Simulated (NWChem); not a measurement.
```
                     SMILES    formula  geometry optimised at
-  ------------------------  ---------  ---------------------
A        [Cl][Bi]([O]C)[Cl]  CH3BiCl2O          PBE0/def2-SVP
B        C[O][Al]([Cl])[Cl]  CH3AlCl2O          PBE0/def2-SVP
C                      [Cd]         Cd                   none
D  [OH][Ge]([OH])([OH])[OH]     GeH4O4          PBE0/def2-SVP
```

### Question
Rank by static isotropic polarisability, lowest first, as NWChem gives it at PBE0/def2-SVPD; def2 core potentials past Kr. Flexible species stand in one conformer each, which need not be the lowest.

### Answer
D (44.2 bohr³), C (48.6 bohr³), B (66.0 bohr³), A (91.0 bohr³)
